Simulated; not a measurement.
Polarisabilities and homonuclear dispersion coefficients (atomic units). Level of theory: scalar-relativistic Kohn-Sham, LDA (Slater exchange, VWN5 correlation), spin-polarised, spherical densities, finite nucleus; open shells are filled with parallel spins first; Fermi nuclear charge, rms radius of each element as measured or else 0.836 A^(1/3) + 0.57 fm (a radial shooting solver on a logarithmic mesh with Libxc functionals). Response by self-consistent Sternheimer equations with the Hartree and adiabatic LDA kernel, the relativistic mass of each level held fixed and spin-orbit coupling left out. For heavy and open-shell atoms this level of theory can miss by tens of per cent. "Uncoupled" leaves out the induced potential. Quadrupole and octupole values are given only where no p, d or f shell is open.

\begin{tabular}{lrrrrrrrr}
species & configuration & alpha1 (bohr^3) & alpha1, uncoupled & alpha2 (bohr^5) & alpha3 (bohr^7) & C6 & C8 & recommended alpha1 \\ \hline
K & [Ar] 4s1 & 254.8 & 295.8 & 5667 & 179000 & 3220 & 417700 & 289.7 +/- 0.3 \\
Ca+ & [Ar] 4s1 & 67.60 & 84.44 & 1791 & 8915 & 462.2 & 32270 & - \\
Sc2+ & [Ar] 3d1 & 5.032 & 6.568 & - & - & 14.86 & - & - \\
Ti3+ & [Ar] 3d1 & 2.318 & 3.307 & - & - & 6.014 & - & - \\
V4+ & [Ar] 3d1 & 1.444 & 2.129 & - & - & 3.134 & - & - \\
Cr5+ & [Ar] 3d1 & 1.003 & 1.501 & - & - & 1.828 & - & - \\
Mn6+ & [Ar] 3d1 & 0.7377 & 1.113 & - & - & 1.143 & - & - \\
Fe7+ & [Ar] 3d1 & 0.5631 & 0.8531 & - & - & 0.7500 & - & - \\
Co8+ & [Ar] 3d1 & 0.4415 & 0.6703 & - & - & 0.5109 & - & - \\
\end{tabular}

Recommended values: Schwerdtfeger and Nagle, table of static dipole polarisabilities (2023 update), measured or computed.

Cost: 9 timed runs behind this needed 0.54 to 0.58 s of wall time each (median 0.55 s), on one thread (processor not recorded).
